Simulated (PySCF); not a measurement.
Al(H)(Me)2(NH3) (C2H10AlN), SMILES N.[CH3][AlH][CH3] (of its parts, which are bonded in the computed structure), neutral, multiplicity 1. Geometry optimised at PBE-D3(BJ)/def2-SVP. The structure was generated by enumeration; whether it is a known compound was not checked.

All values below come from PBE-D3(BJ)/def2-SVP (PySCF).

Harmonic wavenumbers (cm⁻¹): 100, 108, 113, 132, 145, 170, 388, 430, 472, 506, 542, 599, 660, 661, 709, 724, 753, 1164, 1165, 1175, 1376, 1385, 1386, 1391, 1574, 1576, 1778, 2943, 2944, 3031, 3032, 3035, 3035, 3377, 3499, 3502. Rotational constants (GHz): 4.796, 4.312, 2.744; symmetry number 1.

Question: Work out the zero-point energy and the ideal-gas rigid-rotor harmonic-oscillator thermochemistry at 298.15 K and 1 atm.

Answer: ZPE = ½ Σ hcν = ½ × 49583 cm⁻¹ = 296.57 kJ/mol. H − E(el) = 322.72 kJ/mol. Entropy in J/(mol K): translation 162.61, rotation 109.37, vibration 100.74, total 372.72. G − E(el) = 211.60 kJ/mol. Cp = 136.14 J/(mol K). Modes under 150 cm⁻¹ make the vibrational entropy uncertain.
